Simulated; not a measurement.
Polarisabilities and homonuclear dispersion coefficients (atomic units). Level of theory: non-relativistic Kohn-Sham, LDA (Slater exchange, Perdew-Wang correlation), spin-polarised, spherical densities, point nucleus; open shells are filled with parallel spins first (spin-orbit coupling, left out, can overturn this in heavy ions) (a radial shooting solver on a logarithmic mesh with Libxc functionals). Response by self-consistent Sternheimer equations with the Hartree and adiabatic LDA kernel. For heavy and open-shell atoms this level of theory can miss by tens of per cent. "Uncoupled" leaves out the induced potential. Quadrupole and octupole values are given only where no p, d or f shell is open. The Sternheimer factor gamma scales a distant field gradient at the nucleus by 1 - gamma.

| species | configuration | alpha1 (bohr^3) | alpha1, uncoupled | alpha2 (bohr^5) | alpha3 (bohr^7) | C6 | C8 | Sternheimer gamma | recommended alpha1 |
|---|---|---|---|---|---|---|---|---|---|
| Zn | [Ar] 3d10 4s2 | 38.53 | 68.39 | 325.5 | 5079 | 278.8 | 13210 | -9.89 | 38.67 +/- 0.3 |
| B | [He] 2s2 2p1 | 23.96 | 35.68 | - | - | 117.7 | - | - | 20.5 +/- 0.1 |
| Ca2+ | [Ar] | 3.351 | 5.273 | 7.539 | 35.58 | 11.12 | 143.0 | -14.4 | - |
| Mg+ | [Ne] 3s1 | 30.58 | 35.58 | 164.7 | 1712 | 126.1 | 4366 | -2.17 | - |
| Ca3+ | [Ne] 3s2 3p5 | 2.549 | 4.116 | - | - | 6.861 | - | - | - |
| Ru3+ | [Kr] 4d5 | 4.943 | 7.130 | - | - | 22.64 | - | - | - |

Recommended values: Schwerdtfeger and Nagle, table of static dipole polarisabilities (2023 update), measured or computed.

Beside tabulated values, note that relativity, absent from the non-relativistic runs, is large for the heavy elements.

Run times: 6 timed runs behind this took 0.23 to 3.3 s of wall time each (median 0.44 s), on one thread (processor not recorded).
